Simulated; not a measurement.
Sb48+, configuration 2s1 3d2 (not the ground configuration).

All-electron calculation, Dirac Kohn-Sham, PBE, spin-unpolarised, spherical densities, point nucleus; open shells fill j = l - 1/2 first. Program: a radial shooting solver on a logarithmic mesh with Libxc functionals.

Energy parts (eV):
| part | energy |
|---|---|
| total | -16821.834 |
| kinetic | 17881.826 |
| electron-nucleus | -35095.633 |
| Hartree | 637.676 |
| exchange-correlation | -245.703 |

Orbitals (lengths in bohr, moments of r in powers of bohr):
orbital  occ.  eigenvalue (eV)  <1/r>
2s1/2       1        -8896.604  13.92
3d3/2       2        -3678.349  5.686
3d5/2       0        -3649.245  5.598

The highest occupied level is 3d3/2 at -3678.3 eV. The density falls to 0.001 e/bohr^3 at r = 0.64 bohr.

Run on one thread of a shared host, so times are rough (Arm Neoverse N1): 0.05 s of CPU time, 0.05 s wall, 13 iterations on 2476 mesh points.
